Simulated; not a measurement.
A set of 12 reactions (ligand exchange), with CCSD(T)/CBS values in kJ/mol:

```tsv
reaction	ΔE
`CO[AsH][SiH3]` + `OC[SiH2]Cl` → `[SiH3]OC[SiH2]Cl` + `CO[AsH2]`	-70.7
`CSB(C)N` + H₂S → `CB(N)S` + CH₃SH	2.4
`SBCl` + `N[SiH3]` → `[SiH3]NBS` + HCl	-31.4
`[CH3][GeH2][SiH2]P` + HBr → `[CH3][GeH2][Br]` + `[SiH3]P`	-68.5
`[CH3][GeH2][SiH2]Cl` + HCl → `[CH3][GeH2][Cl]` + `[SiH3]Cl`	-62.7
`[OH][K]` + CH₃OH → `C[O][K]` + H₂O	-4.0
`[NH2][InH][Cl]` + `CCO` → `CC[O][InH][Cl]` + NH₃	-21.5
`[CH3][AlH][CH2][SiH2]F` + HBr → `[CH3][AlH][Br]` + `C[SiH2]F`	-159.1
`C[SiH2][SiH2]Cl` + `[SH][GaH2]` → `C[SiH2][S][GaH2]` + `[SiH3]Cl`	-67.4
`[OH][GeH2][NH][SiH](O)Cl` + `N[SiH](O)F` → `O[Si@H](F)N[Si@H](O)Cl` + `[NH2][GeH2][OH]`	14.3
`C[SiH](C)[AlH][Cl]` + `N[SiH3]` → `[SiH3][NH][AlH][Cl]` + `C[SiH2]C`	-111.9
`OC(F)([SiH3])[SeH]` + `O[SiH](S)Cl` → `[SiH3]O[SiH](S)Cl` + `OC(F)[SeH]`	-132.2
```

Program: an electronic-structure code. Geometries: PBE0-D4/def2-TZVP. ΔE: electronic, gas phase. CCSD(T)/CBS is the MP2 limit (def2-TZVPP, def2-QZVPP) plus CCSD(T) − MP2 in def2-TZVPP, frozen cores. This one scheme is used for every species. DFT in def2-TZVPP. B3LYP here is the variant with VWN-RPA as its local correlation; programs differ in this. def2 core potentials past Kr. For As, Br, Ga, Ge, In, K, Se outer-core shells are correlated without core-valence functions, which leaves a few kJ/mol of doubt a bond. Scalar relativity is left out up to krypton. One conformer a species, not always the lowest.

Give the mean, mean absolute and largest difference (level minus CCSD(T)/CBS, kJ/mol) for: r2SCAN-D4, PBE0-D4, B3LYP-D4, ωB97X-V, B2PLYP, r2SCAN, PBE0, B3LYP, HF/def2-TZVPP, CCSD/def2-TZVPP, CCSD(T)/def2-TZVPP, SCS-MP2/def2-QZVPP, MP2/CBS(def2), CCSD/CBS(def2). (Best estimate.)

The calculation gave: 
```csv
level,mean,mean absolute,largest
r2SCAN-D4,1.0,2.5,6.2
PBE0-D4,4.7,5.9,15.8
B3LYP-D4,-0.4,1.8,5.6
ωB97X-V,-0.2,2.5,-5.6
B2PLYP,-2.6,4.0,-8.4
r2SCAN,0.8,3.0,6.3
PBE0,4.2,6.1,15.7
B3LYP,-1.1,4.8,9.5
HF/def2-TZVPP,-13.0,15.1,-33.6
CCSD/def2-TZVPP,-1.9,3.2,-7.8
CCSD(T)/def2-TZVPP,-0.6,1.8,-4.0
SCS-MP2/def2-QZVPP,-4.7,5.3,-11.0
MP2/CBS(def2),-2.5,3.5,-10.6
CCSD/CBS(def2),-1.3,2.1,-4.8
```

The largest T1 diagnostic in the set is 0.015, for `CC[O][InH][Cl]` (customary mark 0.02).

CCSD(T)/CBS is a level of theory with its own doubt, and the functionals carry their triple-zeta basis error, so these figures describe this set and don't rank the functionals.

Wall-clock times of runs on species here (2 to 13 atoms): PBE0-D4/def2-TZVPP single point (44 runs), 0.2 to 23 s each on 2 to 4 threads, plus one NVIDIA H100 GPU for 2 of the runs; wB97X-V/def2-TZVPP single point (44 runs), 0.45 to 44 s each on 2 to 4 threads, plus one NVIDIA H100 GPU for 2 of the runs; MP2/def2-QZVPP single point (29 runs), 5 s to 1.9 min each on 2 to 4 threads, plus one NVIDIA H100 GPU for 4 of the runs; PBE0-D4/def2-TZVP vibrational analysis (35 runs), 0.8 s to 13 min each on 2 to 4 threads, plus one NVIDIA H100 GPU for one of the runs. They ran on various AMD EPYC, Arm Neoverse and Intel Xeon processors (where recorded). Some hosts and some GPUs were shared, and the program was a development build.
